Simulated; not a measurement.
Input file for C₂H₇BClN (`CC(Cl)BN`):

```yaml
crystal:
  periodic: [false, false, false]
  atoms:
    - {symbol: C, position_ang: [-1.426153, 0.587587, 0.719731]}
    - {symbol: C, position_ang: [-0.000644, 0.623454, 0.219687]}
    - {symbol: Cl, position_ang: [1.091082, 1.250652, 1.524390]}
    - {symbol: B, position_ang: [0.623768, -0.785873, -0.132882]}
    - {symbol: N, position_ang: [1.326048, -0.982444, -1.311896]}
    - {symbol: H, position_ang: [-1.765782, 1.575619, 1.037576]}
    - {symbol: H, position_ang: [-2.085153, 0.240279, -0.082654]}
    - {symbol: H, position_ang: [-1.525612, -0.100820, 1.560892]}
    - {symbol: H, position_ang: [0.100250, 1.349102, -0.591475]}
    - {symbol: H, position_ang: [0.487988, -1.701652, 0.627112]}
    - {symbol: H, position_ang: [1.763256, -1.856342, -1.548251]}
    - {symbol: H, position_ang: [1.487955, -0.254861, -1.988430]}
basis:
  gaussian: {orbitals: def2-SVP}
correlation: {method: ccsd_t}
```

```sh
$ dft run in.yaml --threads 4 --pin off --events-out ev --progress --plain
```

Log, shortened:

```
Functional definition: HF
1097 factors; integrals over basis functions are off by at most 1.4e-3 eV
mean field evaluation 1: about -16819.9652 eV, gradient 3.3e1 eV
mean field evaluation 2: about -16820.0837 eV, gradient 3.3e1 eV
mean field evaluation 4: about -16822.9740 eV, gradient 3.5e0 eV
mean field evaluation 8: about -16823.0153 eV, gradient 9.3e-5 eV
mean field -16823.01525515 eV, -618.2344075776 hartree, gradient 5.5e-6 eV, S^2 0.000000; 0 other end points of the search recorded, 0 dependent functions left out
9 core orbitals not correlated: weight in the atoms' cores, before any rotation towards them, 1.000 or more for the frozen orbitals, at most 0.000 for the correlated occupied ones
reference -16823.01525515 eV, -618.2344075776 hartree; 15, 15 occupied and 85, 85 virtual orbitals, 1097 factors
second order -18.37964478 eV of doubles, -0.00000000 eV of singles
cycle   1  -19.40363896 eV  change    -1.0e0 eV  update   9.0e-2
cycle   2  -19.88230838 eV  change   -4.8e-1 eV  update   2.7e-2
cycle   3  -19.97401538 eV  change   -9.2e-2 eV  update   1.3e-2
cycle   4  -19.97037352 eV  change    3.6e-3 eV  update   4.0e-3
cycle   5  -19.97017109 eV  change    2.0e-4 eV  update   1.5e-3
cycle   6  -19.96988307 eV  change    2.9e-4 eV  update   4.8e-4
cycle   7  -19.96969327 eV  change    1.9e-4 eV  update   1.5e-4
cycle   8  -19.96969824 eV  change   -5.0e-6 eV  update   4.5e-5
cycle   9  -19.96969074 eV  change    7.5e-6 eV  update   1.2e-5
perturbative correction -0.56415330 eV, -0.0207322515 hartree
Total energy: -16843.54909920 eV, -618.9890124279 hartree
```

Hardware: 4 threads of a server CPU on a shared host. Wall time 6 s, peak host memory 0.54 GiB.

The correlation energy is -20.534 eV, 2.7 % of it from (T); the T1 diagnostic reads 0.0113.

Hardware used for the timed runs behind this: 4 threads of Arm Neoverse V1 (where recorded). Some machines were shared with other jobs. The program was a development build.
